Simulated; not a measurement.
Task: Ionisation of neutral californium, [Rn] 5f10 7s2, to [Rn] 5f10 7s1 as the strength of local exchange is varied. All-electron calculation, scalar-relativistic Kohn-Sham, Slater X-alpha exchange (alpha = 2/3 is LDA exchange), no correlation, spin-polarised, spherical densities, finite nucleus; open shells are filled with parallel spins first (spin-orbit coupling, left out, can overturn this in heavy ions); Fermi nuclear charge, rms radius 5.84 fm (estimated from 0.836 A^(1/3) + 0.57 fm). Program: a radial shooting solver on a logarithmic mesh with Libxc functionals.

alpha  E(Cf) (hartree)  exchange (hartree)  IE (eV)  -e of the level emptied (eV)  <r> of it (bohr)
0.554      -32800.8515           -417.3251    4.987                    2.728 (7s)             4.197
0.66       -32881.5414           -498.4849    5.423                    3.169 (7s)             4.078
0.667      -32886.8774           -503.8591    5.453                    3.200 (7s)             4.070
0.696      -32908.9938           -526.1428    5.578                    3.330 (7s)             4.037
1.023      -33159.4688           -779.5492    7.135                    4.973 (7s)             3.698
x          -33098.7729           -717.9695    6.737                    4.548 (7s)             3.775

Which alpha was used in the last row?

Result: alpha = 0.944. NIST Atomic Spectra Database: 6.282 eV (measured). The Delta-SCF value meets it near alpha = 0.85. Open shells are spherical and high-spin; term and fine-structure splittings are not resolved. Spin-orbit splitting is averaged out at the scalar-relativistic level.

Run times: 12 timed runs behind this took 0.27 to 0.62 s of wall time each (median 0.28 s), on one thread (processor not recorded).
